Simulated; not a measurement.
Reactions of `C=COC(C)=O`.

Program: an electronic-structure code. Geometries: PBE0-D4/def2-TZVP. ΔE: electronic, gas phase. CCSD(T)/CBS adds triple-zeta CCSD(T) − MP2 to the extrapolated MP2 energy (def2 sets, frozen cores). This one scheme is used for every species. DFT in def2-TZVPP. def2 core potentials past Kr. For Sn outer-core shells are correlated without core-valence functions, which leaves a few kJ/mol of doubt a bond. One conformer a species, not always the lowest.

| reaction | PBE-D4 (eV) | B2PLYP (eV) |
| --- | --- | --- |
| `C=COC(C)=O` + `CCCO` → `C=COCCC` + acetic acid | -0.29 | -0.27 |
| `C=COC(C)=O` + `NB(O)F` → `COB(N)F` + `C=COC=O` | 0.92 | 0.90 |
| `C=COC(C)=O` + `[NH2][Sn][OH]` → `C[O][Sn][NH2]` + `C=COC=O` | 0.96 | 0.98 |
| `C=COC(C)=O` → `O=C1CCCO1` | -0.66 | -0.57 |
| `C=COC(C)=O` + `O[SiH2][SiH](O)F` → `C=C[Si@@H](O)[Si@@H](O)F` + acetic acid | -0.67 | -0.68 |
| `C=COC(C)=O` → methacrylic acid | -0.43 | -0.42 |

(1) Give the CCSD(T)/CBS values in the same order. (Best estimate.)

Largest T1 diagnostic: 0.017, for `C[O][Sn][NH2]`.

Results:

(1) Computed: -0.26, 0.94, 1.01, -0.66, -0.74, -0.48 eV.

Wall-clock times of runs on species here: PBE0-D4/def2-TZVP vibrational analysis (10 runs), 26 s to 5.1 min each. They ran on 2 to 4 threads of various Arm Neoverse and Intel Xeon processors (where recorded). Some shared hosts; development build.
